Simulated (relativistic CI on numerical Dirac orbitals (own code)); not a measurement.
**Electric-dipole transitions in Cf87+**

Computed by Dirac-Coulomb-Breit CI, separate exchange-only KLI orbitals for each configuration, a model potential for QED, unscaled Slater integrals (own radial code, finite nucleus).

Configuration list (outside the closed core [Ne]): 3s, 3p, 3d, 4s, 4p, 4d, 4f, 5s, 5p, 5d, 5f, 5g, 6s, 6p, 6d. Levels of other configurations are missing.

```
λ vac (nm)            Lower            Upper   A (s⁻¹)  log gf  S velocity/length
   0.12850   3p 2P°_1/2 [2]   5d 2D_3/2 [16]  1.74e+14   -0.76               0.97
   0.12983   3p 2P°_3/2 [3]   6d 2D_5/2 [26]  1.24e+14   -0.72               0.97
   0.15069   3p 2P°_3/2 [3]   5d 2D_5/2 [17]  2.16e+14   -0.35               0.98
   0.15522    3d 2D_3/2 [4]  5f 2F°_5/2 [18]  2.96e+14   -0.19               1.00
   0.16078    3d 2D_5/2 [5]  5f 2F°_7/2 [19]  2.90e+14   -0.05               1.00
   0.16967    3s 2S_1/2 [1]   4p 2P°_3/2 [8]  8.22e+13   -0.85               1.00
   0.17335   3p 2P°_1/2 [2]    4d 2D_3/2 [9]  2.79e+14   -0.30               0.99
   0.18509    3s 2S_1/2 [1]   4p 2P°_1/2 [7]  2.64e+14   -0.57               1.00
   0.21394   3p 2P°_3/2 [3]   4d 2D_5/2 [10]  4.13e+14    0.23               0.99
   0.21894   3p 2P°_3/2 [3]    4d 2D_3/2 [9]  7.59e+13   -0.66               1.00
   0.22221    3d 2D_3/2 [4]  4f 2F°_5/2 [11]  8.32e+14    0.57               1.00
   0.23254    3d 2D_5/2 [5]  4f 2F°_7/2 [12]  8.43e+14    0.74               1.00
   0.23513    3d 2D_5/2 [5]  4f 2F°_5/2 [11]  5.53e+13   -0.56               1.00
   0.25562   3p 2P°_3/2 [3]    4s 2S_1/2 [6]  2.32e+14   -0.34               1.00
   0.31103   4p 2P°_3/2 [8]   6d 2D_5/2 [26]  5.14e+13   -0.35               0.99
   0.38679   4p 2P°_1/2 [7]   5d 2D_3/2 [16]  4.24e+13   -0.42               0.99
   0.41952    4s 2S_1/2 [6]  5p 2P°_1/2 [14]  5.70e+13   -0.52               1.00
   0.46531   4p 2P°_3/2 [8]   5d 2D_5/2 [17]  8.11e+13    0.20               1.00
   0.47891    4d 2D_3/2 [9]  5f 2F°_5/2 [18]  1.46e+14    0.48               1.00
   0.49860   4d 2D_5/2 [10]  5f 2F°_7/2 [19]  1.55e+14    0.66               1.00
   0.50782  4f 2F°_5/2 [11]   5g 2G_7/2 [20]  2.52e+14    0.89               1.00
   0.51646  4f 2F°_7/2 [12]   5g 2G_9/2 [21]  2.55e+14    1.01               1.00
   0.53549   4d 2D_5/2 [10]  5p 2P°_3/2 [15]  1.84e+13   -0.50               1.01
   0.56586   4p 2P°_3/2 [8]   5s 2S_1/2 [13]  7.50e+13   -0.14               1.00
   0.57865    4d 2D_3/2 [9]  5p 2P°_1/2 [14]  3.94e+13   -0.40               1.00
   0.70707   3p 2P°_1/2 [2]    3d 2D_3/2 [4]  2.21e+13   -0.18               1.03
   0.71075    3s 2S_1/2 [1]   3p 2P°_3/2 [3]  3.01e+13   -0.04               1.00
   0.86183  5p 2P°_3/2 [15]   6d 2D_5/2 [26]  2.33e+13    0.19               0.99
   0.98814   5d 2D_5/2 [17]  6p 2P°_3/2 [24]  9.00e+12   -0.28               1.00
    1.0607  5p 2P°_3/2 [15]   6s 2S_1/2 [22]  2.93e+13    0.00               1.00
    1.0789   5d 2D_3/2 [16]  6p 2P°_1/2 [23]  1.83e+13   -0.20               1.00
    1.7392    4s 2S_1/2 [6]   4p 2P°_3/2 [8]  7.12e+12    0.11               1.01
    1.7487   4p 2P°_1/2 [7]    4d 2D_3/2 [9]  6.24e+12    0.06               1.01
    2.1727   3p 2P°_3/2 [3]    3d 2D_5/2 [5]  9.74e+11   -0.38               1.07
    3.4773   5s 2S_1/2 [13]  5p 2P°_3/2 [15]  2.29e+12    0.22               1.01
    3.5038  5p 2P°_1/2 [14]   5d 2D_3/2 [16]  2.13e+12    0.20               1.01
    5.3376   4p 2P°_3/2 [8]   4d 2D_5/2 [10]  2.82e+11   -0.14               1.00
    6.1142   6s 2S_1/2 [22]  6p 2P°_3/2 [24]  8.97e+11    0.30               1.02
    6.1629  6p 2P°_1/2 [23]   6d 2D_3/2 [25]  8.60e+11    0.29               1.01
    6.8601    4d 2D_3/2 [9]  4f 2F°_5/2 [11]  8.01e+10   -0.47               0.97
    10.603  5p 2P°_3/2 [15]   5d 2D_5/2 [17]  9.88e+10    0.00               1.00
    11.593   4d 2D_5/2 [10]  4f 2F°_7/2 [12]  1.79e+10   -0.54               0.95
    13.422   5d 2D_3/2 [16]  5f 2F°_5/2 [18]  3.82e+10   -0.21               0.98
    18.520  6p 2P°_3/2 [24]   6d 2D_5/2 [26]  4.09e+10    0.10               1.02
    22.804   5d 2D_5/2 [17]  5f 2F°_7/2 [19]  8.39e+09   -0.28               0.99
```

Terms are leading LS components. Brackets give the number of a level in order of energy, since labels repeat. The list gives strong lines, with weight on those to low levels. Levels whose partners in the same complex of configurations lie outside the list can be far off, and so can their lines. Rates are taken at the computed energies, electric ones in the length gauge. A velocity-to-length ratio far from 1 marks an uncertain rate.

At this charge energies of transitions that change n are usually good to better than 1 %, and those within a shell (Δn = 0) to a few per cent.

The calculation behind this took 0.63 s (wall time) on one thread (processor not recorded).
